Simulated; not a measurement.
Results of a calculation; reference values are marked as such.
Species: Hg2+. Configuration: [Xe] 4f14 5d10.

Code: a radial shooting solver on a logarithmic mesh with Libxc functionals. Model: non-relativistic Kohn-Sham, LDA (Slater exchange, Perdew-Wang correlation), spin-polarised, spherical densities, point nucleus; relativity is left out, which matters for an element this heavy.

Energy parts (eV):
part                       energy
total                  -500779.51
kinetic                 500613.78
electron-nucleus      -1191428.17
Hartree                 199282.47
exchange-correlation     -9247.58

Orbitals (lengths in bohr, moments of r in powers of bohr):
orbital  occ.  eigenvalue (eV)      <r>       <r^4>
1s          2        -74985.81  0.01893   5.777e-07
2s          2        -12569.75  0.07970  0.00009275
2p          6        -12095.46  0.06732  0.00005799
3s          2        -2972.843   0.2010    0.003143
3p          6        -2747.808   0.1913    0.002772
3d         10        -2326.497   0.1669    0.001838
4s          2        -649.6789   0.4416     0.06929
4p          6        -552.0782   0.4451     0.07439
4d         10        -372.0184   0.4517     0.08723
4f         14        -129.5940   0.4715      0.1412
5s          2        -110.9361   0.9996       1.829
5p          6         -79.3364    1.083       2.654
5d         10         -29.8673    1.422       9.788

The highest occupied level is 5d at -29.867 eV. The electron density at the nucleus is 3.67e+05 e/bohr^3. The density falls to 0.001 e/bohr^3 at r = 3.41 bohr.

Timing: the run behind this took 0.4 s of wall time on one thread (processor not recorded).
